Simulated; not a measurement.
Starting geometry of a relaxation: C2H10Si2 (intended: SMILES CC[SiH2][SiH3]), torsions set: C1-C2-Si3-Si4 = 0 deg, H5-C1-C2-Si3 = 120 deg, C2-Si3-Si4-H12 = -120 deg.

```xyz
14

C      1.4683    -0.2876    -0.6479
C      1.0207    -0.6589     0.7600
Si    -0.7527    -0.1358     1.0693
Si    -1.5928     0.8554    -0.7486
H      2.3384     0.3996    -0.5899
H      0.6489     0.2271    -1.1930
H      1.7718    -1.1965    -1.2100
H      1.0948    -1.7587     0.8929
H      1.6783    -0.1633     1.5049
H     -1.5634    -1.3145     1.4094
H     -0.7850     0.8162     2.1891
H     -1.9944     2.2289    -0.4111
H     -2.7627     0.1003    -1.2207
H     -0.5701     0.8880    -1.8045
```
Charge 0, spin multiplicity 1.

Level of theory: PBE0/def2-TZVP, restricted.

After 25 energy evaluations the energy has fallen by 18.2 kcal/mol and the intended bonds are there. The end point (C1): minimum. The set torsions now read 62, 59, 178°.

Final geometry:
```xyz
14

C      1.8089    -0.3581    -0.4736
C      0.8271    -0.9609     0.5268
Si    -0.5573     0.2066     1.0491
Si    -1.9193     0.8581    -0.7453
H      2.2845     0.5414    -0.0739
H      1.3124    -0.0750    -1.4054
H      2.6036    -1.0641    -0.7279
H      0.3713    -1.8686     0.1173
H      1.3532    -1.2715     1.4361
H     -1.4195    -0.4493     2.0743
H      0.0243     1.4333     1.6687
H     -3.0169     1.7442    -0.2701
H     -2.5307    -0.3334    -1.3981
H     -1.1416     1.5974    -1.7781
```

Bonds are judged by distance (1.2 times the sum of covalent radii, 1.32 for bridging hydrogen, 1.5 where pieces are held stiffly; atoms across a flat four-ring of two O, N, S or halogen bridges, and doubly bridged s-block atoms, are not joined).
